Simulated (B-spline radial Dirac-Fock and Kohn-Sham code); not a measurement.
# Po⁴⁵⁺: eigenvalues, ΔSCF and the reference

System: polonium as Po⁴⁵⁺, configuration 1s2 2s2 2p6 3s2 3p6 3d10 4s2 4p6 4d3.

The density-functional columns are spherical, spin-unpolarised Dirac-Kohn-Sham results without Breit or QED terms: −ε is minus the orbital energy of the initial state and ΔSCF the difference of two total energies. The reference in the last column comes from Dirac-Fock ΔSCF + Breit + QED. All numbers are from a radial B-spline solver, in eV; a selection of levels is shown. For the 1s level of heavy atoms much of the gap between ΔSCF and the reference is the Breit and QED part, -538.8 eV here; for other levels the error of the functional can be larger.

```
level   LDA −ε  LDA ΔSCF  Dirac-Fock
    K  95149.9   95849.6     95321.2
   L1  18953.0   19110.6     19158.9
   L2  18318.6   18514.2     18464.9
   L3  15863.6   16029.0     16035.0
   M1   6188.6    6253.5      6311.8
   M2   5905.4    5974.1      6006.5
   M3   5339.3    5402.1      5438.7
   M4   4881.3    4953.4      4953.1
   M5   4760.7    4830.9      4834.7
   N1   2820.0    2853.9      2870.5
   N2   2695.6    2729.9      2728.2
   N3   2514.5    2546.7      2548.8
 N4,5   2294.9    2327.9      2323.9
```

Values without a named source are computed, but for edge energies of neutral atoms, which are taken from tables.
